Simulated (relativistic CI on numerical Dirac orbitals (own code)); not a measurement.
## Crystal-field levels of Cm2+, 5f8

Calculated by Dirac-Coulomb-Breit CI, separate exchange-only KLI orbitals for each configuration, model QED (radiative potential, 1s self-energy scaled to tabulated hydrogen-like ionisation energies), valence Slater integrals scaled by 0.75, one configuration in a parametric crystal field (own radial code).

Field parameters in Wybourne normalisation. The field is a parameter set, without covalency.

S and J are read from ⟨S²⟩ = S(S + 1) and ⟨J²⟩ = J(J + 1) of each level; they are not fictitious spins.

D3h, B20 = 280, B40 = -840, B60 = -1180, B66 = 900 cm⁻¹, the lowest 10 levels:

```json
{"E (cm⁻¹)": "0.0", "Degeneracy": "1", "S": "2.74", "J": "5.99"}
{"E (cm⁻¹)": "1.5", "Degeneracy": "1", "S": "2.74", "J": "6.00"}
{"E (cm⁻¹)": "133", "Degeneracy": "2", "S": "2.74", "J": "6.00"}
{"E (cm⁻¹)": "146", "Degeneracy": "1", "S": "2.74", "J": "5.99"}
{"E (cm⁻¹)": "162", "Degeneracy": "2", "S": "2.74", "J": "6.00"}
{"E (cm⁻¹)": "185", "Degeneracy": "2", "S": "2.74", "J": "6.00"}
{"E (cm⁻¹)": "203", "Degeneracy": "1", "S": "2.73", "J": "5.99"}
{"E (cm⁻¹)": "212", "Degeneracy": "2", "S": "2.73", "J": "6.00"}
{"E (cm⁻¹)": "228", "Degeneracy": "1", "S": "2.73", "J": "6.00"}
{"E (cm⁻¹)": "3412", "Degeneracy": "1", "S": "2.48", "J": "4.01"}
```

D3h, B20 = 910, B40 = 320, B60 = -1230, B66 = -440 cm⁻¹, the lowest 16 levels:

```tsv
E (cm⁻¹)	Degeneracy	S	J
0.0	1	2.73	6.00
0.3	1	2.73	6.00
94.5	2	2.74	6.00
212	2	2.74	6.00
314	1	2.74	5.99
327	1	2.73	6.00
400	2	2.73	5.99
449	2	2.74	6.00
464	1	2.74	6.00
3645	1	2.49	4.02
3670	2	2.53	4.13
3676	1	2.48	4.00
3743	2	2.51	4.10
3768	1	2.48	4.01
3887	2	2.51	4.10
4040	2	2.82	4.98
```

The next free-ion level lies 3516 cm⁻¹ above the lowest; the field splits the ground level into components whose J stays near 6 as long as their spread is small against that gap.

Levels of this model without a field, named by their leading LS term (the scale mimics covalency, so terms lie below those of the real free ion): 7F_6 0, 7F_4 3516, 7F_5 3953, 7F_3 6071, 7F_2 6481, 7F_1 7709, 7F_0 7907, 3H_6 12584 cm⁻¹.
